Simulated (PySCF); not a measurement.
Constitutional and geometric isomers with formula CH8Si3. Gas-phase values, no solvent. One relaxed conformer stands for each flexible species; it need not be the lowest. Strings in code marks are SMILES.

Calculation: PBE-D3(BJ)/def2-TZVP // PBE0-D3(BJ)/def2-TZVP (PySCF). All candidates: neutral, multiplicity 1. Excitations are Tamm–Dancoff values on a coarser integration grid. The basis has no diffuse functions, so Rydberg states are missing or too high.

```json
{
 "HOMO": "-5.72 eV",
 "T1 excitation (TDA)": "2.40 eV",
 "HOMO–LUMO gap": "3.21 eV"
}
```

Problem. Say which member has these values.
(A) `C=[Si]([SiH3])[SiH3]`
(B) `[SiH2]=[SiH]C[SiH3]` (Si–Si–C–Si torsion 71°)
(C) `C/[SiH]=[SiH]/[SiH3]`
(D) `[SiH3][Si@@H]1C[SiH2]1`

Solution. A, `C=[Si]([SiH3])[SiH3]`. The others give `[SiH3][Si@@H]1C[SiH2]1`: -5.70 eV, 3.91 eV, 4.41 eV; `C/[SiH]=[SiH]/[SiH3]`: -4.96 eV, 1.89 eV, 2.60 eV; `[SiH2]=[SiH]C[SiH3]` (Si–Si–C–Si torsion 71°): -5.04 eV, 1.71 eV, 2.46 eV
